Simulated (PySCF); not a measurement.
A PySCF run on BAt⁺

State: ²Σ⁺ (doublet), unpaired electrons σ ↑.

An equivalent input (the run itself took its basis sets from the Basis Set Exchange, started from a PBE0 density and held the occupation σ 7α 6β, πx 3α 3β, πy 3α 3β, δx 1α 1β, δy 1α 1β):

```python
from pyscf import gto, dft
mol = gto.M(atom='B 0 0 0; At 0 0 2.062', basis={'B': 'def2-SVP', 'At': 'def2-SVP'}, ecp={'At': 'def2-SVP'},
            charge=1, spin=1, verbose=4, symmetry='C2v')
mf = dft.UKS(mol, xc='HSE06')
mf.grids.atom_grid = (80, 434)
mf.grids.prune = dft.gen_grid.treutler_prune
mf.irrep_nelec = {'A1': (8, 7), 'A2': (1, 1), 'B1': (3, 3), 'B2': (3, 3)}
mf.conv_tol = 1e-9
mf.max_cycle = 60
mf.diis_space = 10
mf.kernel()
```

The log (some set-up lines and the per-cycle HOMO/LUMO lines removed):

```
******** <class 'pyscf.dft.uks_symm.SymAdaptedUKS'> ********
method = SymAdaptedUKS
damping factor = 0
level_shift factor = 0
DIIS = <class 'pyscf.scf.diis.CDIIS'>
diis_start_cycle = 1
diis_space = 10
diis_damp = 0
SCF conv_tol = 1e-09
SCF conv_tol_grad = None
SCF max_cycles = 60
number electrons alpha = 15  beta = 14
Set gradient conv threshold to 3.16228e-05
init E= -286.859945474124
cycle= 1 E= -286.859937478834  delta_E= 8e-06  |g|= 0.00736  |ddm|= 0.0256
cycle= 2 E= -286.85967334168  delta_E= 0.000264  |g|= 0.019  |ddm|= 0.0379
cycle= 3 E= -286.85998378613  delta_E= -0.00031  |g|= 0.000757  |ddm|= 0.0268
cycle= 4 E= -286.859984157074  delta_E= -3.71e-07  |g|= 0.000108  |ddm|= 0.00136
cycle= 5 E= -286.859984168865  delta_E= -1.18e-08  |g|= 1.08e-05  |ddm|= 0.000181
cycle= 6 E= -286.859984169396  delta_E= -5.3e-10  |g|= 6.92e-06  |ddm|= 6.02e-05
Extra cycle  E= -286.859984169344  delta_E= 5.14e-11  |g|= 1.41e-05  |ddm|= 3.41e-05
converged SCF energy = -286.859984169344  <S^2> = 0.76782461  2S+1 = 2.0177459
```

Repeating this along the bond gives Re = 2.062 Å and ωe = 732 cm⁻¹.

A point of this curve took 0.72 CPU seconds beside 0.093 for the integrals, on Arm Neoverse V1 (shared host).

These are scalar-relativistic numbers at best; spin–orbit coupling would shift them, the dissociation energy most. The state is the lowest determinant that a PBE0 search found; another state may lie lower at other levels.
